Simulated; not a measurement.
Ligand exchange through a proton shuttle

Start structure (CH12N2Si, singlet), relaxed at PBE0-D4/def2-TZVP:

```
16
angstrom
Si -0.0018 0.5775 -1.8158
C 0.7324 -1.0853 -1.3808
H 0.7602 1.1598 -2.9619
H 0.1290 1.5526 -0.6970
H -1.4235 0.4902 -2.2312
H -1.0720 -0.0269 1.4887
N -1.7853 -0.2450 0.7935
H 1.1184 1.0239 1.3646
N 0.9226 0.5091 2.2157
H 0.1756 -1.5188 -0.5497
H 0.6776 -1.7638 -2.2354
H 1.7840 -0.9862 -1.1002
H -2.3150 -1.0395 1.1303
H -2.4243 0.5395 0.7549
H 1.5448 -0.2898 2.2294
H 1.1772 1.1028 2.9951
```

The step: CH₆Si ([CH3][SiH3]) + NH₃ + NH₃ → SiNH₅ ([NH2][SiH3]) + CH₄ + NH₃; bonds formed: Si1–N7, C2–H8, H6–N9; bonds broken: Si1–C2, H6–N7, H8–N9. Computed with an electronic-structure code (basis: def2-TZVPP and def2-QZVPP); correlated methods freeze the cores. Extrapolation: Hartree–Fock as exp(−7.88 √X), correlation as X^−2.97. Energies below are by CCSD(T) at an estimated basis limit (MP2 extrapolated from triple and quadruple zeta, plus CCSD(T) − MP2 in triple zeta).

**Question.** What are the electronic barrier and the energy of the step, from the start structure to the end structure? (An estimate is asked for; the value comes from the calculation.)

**Answer.** The calculation gives: Barrier 55.36 kcal/mol; step energy -8.88 kcal/mol (downhill); reverse barrier, their difference, 64.24 kcal/mol. Barrier and step energy count from the start structure, the reverse barrier from the end structure.

The saddle point: One imaginary mode of 955i cm⁻¹.
```csv
pair,start (Å),saddle (Å),end (Å)
Si1–N7,3.27,1.80,1.74
C2–H8,3.48,1.50,1.09
H6–N9,2.19,1.06,1.02
Si1–C2,1.87,2.13,4.23
H6–N7,1.02,1.84,2.29
H8–N9,1.01,1.22,2.61
```

Zero-point energy (harmonic, PBE0-D4): ZPE is 84.07 kcal/mol at the start and 83.72 kcal/mol at the saddle, so the barrier goes from 55.36 to 55.01 kcal/mol.

The T1 diagnostic stays at or below 0.010. The end structure is not quite a true minimum (one mode of 30i cm⁻¹).

Labels in which every atom is bracketed show which atoms are joined, not bond orders.

For scale, one of the runs: CCSD(T)/def2-TZVPP, 303 basis functions, launched by `dft run in.yaml --threads 8 --pin off --events-out ev --progress --plain --max-ram 19148MiB`. Hardware: 8 CPU threads of an Arm Neoverse V2, shared host. Wall time 2.6 min; peak host memory 11 GiB.
